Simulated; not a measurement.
Reactions of CH$_{5}$ClGeS (`S[CH2][GeH2][Cl]`).

Gas-phase electronic energies from the program, PBE0-D4/def2-TZVP geometries. CCSD(T)/CBS adds triple-zeta CCSD(T) − MP2 to the extrapolated MP2 energy (def2 sets, frozen cores). This one scheme is used for every species. Functionals use def2-TZVPP. B3LYP here is the variant with VWN-RPA as its local correlation; programs differ in this. def2 core potentials past Kr. For Ge, I outer-core shells are correlated without core-valence functions, which leaves a few kJ/mol of doubt a bond. Scalar relativity is left out up to krypton. Each species was taken in one conformer, which may not be the lowest. Close contacts that the SMILES don't draw, and that count in the energies: S···Al 2.54 Å in `[AlH2][O]CS`.

```tsv
reaction	B3LYP-D4 (kJ/mol)	MP2/CBS(def2) (kJ/mol)
`S[CH2][GeH2][Cl]` + `[F][ZnH]` → `[F][Zn][CH2]S` + `[Cl][GeH3]`	17	17
`S[CH2][GeH2][Cl]` + `O[SiH](S)Cl` → `O[SiH](Cl)[S][GeH2][Cl]` + CH₃SH	-69	-65
`S[CH2][GeH2][Cl]` + HI → `[Cl][GeH2][I]` + CH₃SH	-92	-91
`S[CH2][GeH2][Cl]` + `[OH][AlH2]` → `[AlH2][O]CS` + `[Cl][GeH3]`	54	75
`S[CH2][GeH2][Cl]` + H–F → `[F][GeH2][Cl]` + CH₃SH	-74	-54
`S[CH2][GeH2][Cl]` + `[Cl][GeH3]` → `[Cl][GeH2][GeH2][Cl]` + CH₃SH	-41	-29
```

Q: Give the CCSD(T)/CBS values in the same order. (An estimate is asked.)

A: Computed: 17, -62, -86, 65, -59, -32 kJ/mol.

Largest T1 diagnostic: 0.018, for `[F][ZnH]`.

Wall-clock times of runs on species here (2 to 10 atoms): PBE0-D4/def2-TZVPP single point (14 runs), 0.15 to 5 s each on 2 to 4 threads, plus one NVIDIA H100 GPU for one of the runs; PBE0-D4/def2-TZVP vibrational analysis (13 runs), 1.2 s to 3.9 min each on 2 to 4 threads. They ran on various AMD EPYC, Arm Neoverse and Intel Xeon processors (where recorded). Some hosts and some GPUs were shared, so the times are rough. The program was a development build.
